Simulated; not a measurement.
Correlation energies from several functionals, in hartree. Species: Ge2+ [Ar] 3d10 4s2; Re2+ [Xe] 4f14 5d5; C2+ [He] 2s2. Calculated with a radial shooting solver on a logarithmic mesh with Libxc functionals: non-relativistic Kohn-Sham, exchange-only LDA, spin-polarised, spherical densities, point nucleus. Every spin shell is full or empty, so the densities are truly spherical. Functionals are evaluated on that one density, not self-consistently.

| functional | Ge2+ | Re2+ | C2+ |
|---|---|---|---|
| PW92 | -2.7661 | -7.5848 | -0.27318 |
| LYP | -1.4781 | -3.9361 | -0.11452 |
| P86 | -1.6543 | -4.9749 | -0.10733 |
| PW91 | -1.5820 | -4.7599 | -0.10823 |
| OP (B88) | -1.4259 | -3.8522 | -0.12126 |
| TPSS | -1.4579 | -4.4251 | -0.097272 |
| revTPSS | -1.4801 | -4.4614 | -0.10231 |
| Tao-Mo | -1.3893 | -4.3271 | -0.074058 |

Run times: 3 timed runs behind this needed 0.12 to 0.41 s of wall time each, on one thread (processor not recorded).
